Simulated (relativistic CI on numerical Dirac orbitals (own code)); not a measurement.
**Inner-shell lines of Og XCV**

These numbers are calculated, not measured: Dirac-Coulomb-Breit CI, separate exchange-only KLI orbitals for each configuration, model QED (radiative potential, 1s self-energy scaled to tabulated hydrogen-like ionisation energies up to Z = 110 and extrapolated), valence Slater integrals scaled by 0.9 (own radial code, finite nucleus).

CI space (outside the closed core 2s2 2p6 3s2 3p6): 1s²3d⁶, 1s3d⁶4p. Levels of other configurations are missing.

The table holds the strongest lines. The upper levels have an inner-shell vacancy. Auger decay, open to those above the ionisation limit, is not computed, and radiative decays to configurations outside the model are missing too. Absolute energies can be off by a few tenths of a per cent, and at this charge the scaling can make term splittings too narrow, so close lines can change order. LS names give the leading component, which can be well under half, for lower levels too. Brackets number the levels in order of energy.

| E (eV) | Upper | Lower | A (s⁻¹) | gA (s⁻¹) |
| --- | --- | --- | --- | --- |
| 219274.6 | 1s3d⁶4p ³I°7 [45] | 1s²3d⁶ ³H6 [6] | 3.91e+15 | 5.86e+16 |
| 219296.9 | 1s3d⁶4p ³I°7 [92] | 1s²3d⁶ ¹I6 [20] | 3.91e+15 | 5.87e+16 |
| 220756.2 | 1s3d⁶4p ³D°3 [156] | 1s²3d⁶ ³P2 [2] | 1.08e+16 | 7.54e+16 |
| 220756.2 | 1s3d⁶4p ³F°4 [147] | 1s²3d⁶ ³F4 [1] | 9.65e+15 | 8.69e+16 |
| 220757.3 | 1s3d⁶4p ³G°5 [148] | 1s²3d⁶ ³F4 [1] | 9.82e+15 | 1.08e+17 |
| 220769.8 | 1s3d⁶4p ³G°5 [188] | 1s²3d⁶ ³H6 [6] | 6.04e+15 | 6.65e+16 |
| 220781.0 | 1s3d⁶4p ³G°5 [205] | 1s²3d⁶ ³G5 [7] | 5.07e+15 | 5.58e+16 |
| 220781.5 | 1s3d⁶4p ⁵F°5 [195] | 1s²3d⁶ ⁵D4 [4] | 7.14e+15 | 7.85e+16 |
| 220781.9 | 1s3d⁶4p ³G°4 [253] | 1s²3d⁶ ³F3 [13] | 7.30e+15 | 6.57e+16 |
| 220782.1 | 1s3d⁶4p ³H°6 [208] | 1s²3d⁶ ³G5 [7] | 7.10e+15 | 9.23e+16 |
| 220782.4 | 1s3d⁶4p ³G°3 [226] | 1s²3d⁶ ³F2 [9] | 7.62e+15 | 5.34e+16 |
| 220783.5 | 1s3d⁶4p ³I°7 [204] | 1s²3d⁶ ³H6 [6] | 8.74e+15 | 1.31e+17 |
| 220783.8 | 1s3d⁶4p ³H°5 [248] | 1s²3d⁶ ¹G4 [12] | 8.58e+15 | 9.44e+16 |
| 220784.1 | 1s3d⁶4p ³F°4 [229] | 1s²3d⁶ ³D3 [10] | 8.15e+15 | 7.33e+16 |
| 220788.2 | 1s3d⁶4p ³H°6 [211] | 1s²3d⁶ ³H6 [6] | 4.77e+15 | 6.21e+16 |
| 220790.8 | 1s3d⁶4p ³H°6 [280] | 1s²3d⁶ ¹I6 [20] | 3.72e+15 | 4.84e+16 |
| 220793.2 | 1s3d⁶4p ³H°5 [282] | 1s²3d⁶ ¹I6 [20] | 6.59e+15 | 7.25e+16 |
| 220794.8 | 1s3d⁶4p ³F°4 [287] | 1s²3d⁶ ³H5 [19] | 6.07e+15 | 5.46e+16 |
| 220797.7 | 1s3d⁶4p ⁵D°3 [277] | 1s²3d⁶ ⁵D2 [16] | 8.85e+15 | 6.19e+16 |
| 220804.0 | 1s3d⁶4p ³G°5 [349] | 1s²3d⁶ ³F4 [27] | 9.66e+15 | 1.06e+17 |
| 220806.0 | 1s3d⁶4p ³G°5 [292] | 1s²3d⁶ ³H4 [17] | 6.86e+15 | 7.54e+16 |
| 220807.1 | 1s3d⁶4p ³H°6 [300] | 1s²3d⁶ ³H5 [19] | 5.69e+15 | 7.39e+16 |
| 220807.5 | 1s3d⁶4p ³G°4 [326] | 1s²3d⁶ ¹G4 [23] | 5.84e+15 | 5.26e+16 |
| 220807.6 | 1s3d⁶4p ³G°3 [348] | 1s²3d⁶ ³F2 [26] | 7.67e+15 | 5.37e+16 |
| 220808.3 | 1s3d⁶4p ¹K°7 [305] | 1s²3d⁶ ¹I6 [20] | 8.93e+15 | 1.34e+17 |
| 220809.0 | 1s3d⁶4p ³F°4 [351] | 1s²3d⁶ ³F4 [27] | 8.01e+15 | 7.21e+16 |
| 220809.3 | 1s3d⁶4p ¹F°3 [360] | 1s²3d⁶ ¹D2 [28] | 9.07e+15 | 6.35e+16 |
| 220810.2 | 1s3d⁶4p ³H°4 [328] | 1s²3d⁶ ³F3 [22] | 7.21e+15 | 6.49e+16 |
| 220810.3 | 1s3d⁶4p ³H°5 [331] | 1s²3d⁶ ¹G4 [23] | 7.90e+15 | 8.69e+16 |
| 220813.4 | 1s3d⁶4p ¹I°6 [313] | 1s²3d⁶ ¹I6 [20] | 6.01e+15 | 7.81e+16 |
| 220823.6 | 1s3d⁶4p ³D°3 [383] | 1s²3d⁶ ¹D2 [32] | 7.78e+15 | 5.45e+16 |
| 220824.2 | 1s3d⁶4p ³D°2 [367] | 1s²3d⁶ ³P1 [30] | 9.65e+15 | 4.83e+16 |
| 220830.4 | 1s3d⁶4p ³F°4 [377] | 1s²3d⁶ ¹G4 [31] | 5.36e+15 | 4.83e+16 |
| 220831.7 | 1s3d⁶4p ³G°4 [391] | 1s²3d⁶ ³F3 [33] | 8.48e+15 | 7.63e+16 |
| 220832.7 | 1s3d⁶4p ³G°5 [379] | 1s²3d⁶ ¹G4 [31] | 7.07e+15 | 7.78e+16 |

The run behind this took 0.96 s (wall time) on one thread (processor not recorded).
